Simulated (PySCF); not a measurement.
Species: C5H5P3Si.
Structure used (GFN2-xTB), in Å, numbered top down from 1:
```
atom  x, y, z in Å
C1    -3.931   -0.946   -0.120
C2    -2.846   -0.426   -0.082
C3    -1.571    0.180   -0.038
P4    -1.622    1.932   -0.018
C5     0.033    2.420    0.043
P6     1.563    1.608    0.083
C7     1.229   -0.099    0.041
Si8    2.759   -1.235    0.046
P9    -0.261   -0.987   -0.018
H10   -4.877   -1.398   -0.152
H11    0.142    3.504    0.062
H12    2.778   -1.990   -1.210
H13    3.951   -0.396    0.169
H14    2.651   -2.168    1.171
```

NICS = −σ at a ghost point: NICS(0) at the centroid of the ring atoms, NICS(1) 1 Å to either side along the normal of their mean plane, zz for the tensor component along that normal. Level: GIAO PBE0/pcSseg-1 (PySCF, non-relativistic, gas phase) on the GFN2-xTB geometry, one conformer.

Ring bond lengths (Å), with Mayer bond orders in brackets: C3–P4 1.753 (1.24), P4–C5 1.726 (1.33), C5–P6 1.732 (1.30), P6–C7 1.740 (1.28), C7–P9 1.736 (1.30), P9–C3 1.755 (1.25).

Q: What do the NICS probes read (ppm)?

A: 
| ring | type | NICS(0) | NICS(1), two faces | NICS(1)zz, two faces | rms pucker (Å) | centre to ring atoms, mean (Å) |
| --- | --- | --- | --- | --- | --- | --- |
| C3–P4–C5–P6–C7–P9 | 6-membered ring with 3 P; formal bonds all aromatic | -5.3 | -9.0 / -9.0 | -21.0 / -21.0 | 0.00 | 1.73 |

Q: What can be read from them?

A: 
- C3–P4–C5–P6–C7–P9: mean NICS(1)zz -21.0 ppm, shielded.

Q: And the bond-length index? Use HOMA with the parameters of Krygowski (1993).

A: 
- C3–P4–C5–P6–C7–P9: HOMA 0.77; the largest term is that of P9–C3, α(R − Ropt)² = 0.38.

Q: At the second NICS(1) probe listed for ring C3–P4–C5–P6–C7–P9, 1 Å off the ring, what do the in-plane components average?

A: The isotropic value is a third of the trace: (3 × -9.0 − (-21.0))/2 = -3.0 ppm.

Q: List the ring angles and the Hirshfeld charges of the ring atoms.

A: 
- C3–P4–C5–P6–C7–P9: C3 133.3° (-0.110 e), P4 104.8° (+0.152 e), C5 135.6° (-0.172 e), P6 106.9° (+0.132 e), C7 131.9° (-0.208 e), P9 107.5° (+0.150 e); sum 720.0° against 720° for a flat convex ring.

The PBE0/pcSseg-1 NMR shielding run behind this (14 atoms in its input) needed 28 s on one thread (processor not recorded).
